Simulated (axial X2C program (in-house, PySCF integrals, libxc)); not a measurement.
# Worked dissociation energy of RgO: PBE0, without spin–orbit coupling

All values were computed with an axial X2C code built on PySCF integrals. Spin-free means the one-electron spin-free X2C Hamiltonian. Basis: Rg dyall-cv3z [14s16p12d8f4g], O dyall-av3z [7s6p3d2f] (cores contracted in-house); Gaussian nuclei, density fitting, unrestricted open shells. Masses: Rg 282 u (mass number), O 15.995 u.

Molecular state: M_S = 1/2, Λ = 1 (beyond evenly filled blocks: π+α, π+β, π-α).

- E(Rg) (2M_S = 1, M_L = 0): -45891.242877 hartree
- E(O) (2M_S = 2, M_L = 0): -75.075790 hartree
- E(RgO) at Re: -45966.409192 hartree
- ωe: 847.1 cm⁻¹
- ωexe: 4.26 cm⁻¹

Task: Work out De and D0.

Result: De = -45891.242877 + (-75.075790) − (-45966.409192) = 0.09052 hartree = 2.463 eV. The zero-point energy is ωe/2 − ωexe/4 = 422 cm⁻¹ = 0.052 eV, so D0 = 2.411 eV.

Occupations by symmetry block were frozen at the best pattern of an incomplete PBE0 search. Dissociation energies refer to the lowest single-determinant-based atoms at the same level and basis. Without a current term, density functionals place determinants with orbital angular momentum somewhat too high. Spin–orbit coupling changes these values markedly for this molecule (Re by over 0.02 Å or De by over 0.25 eV), so the spin-free numbers are a model.

Each atomic determinant is the lowest at this level and need not be a pure term. Totals compare only within one Hamiltonian and basis.

Time and hardware: the run behind this (2 atoms in its input) took 16 s of wall time on one thread of Intel Xeon at 2.3 GHz. The host was shared with other jobs, which can slow a run.
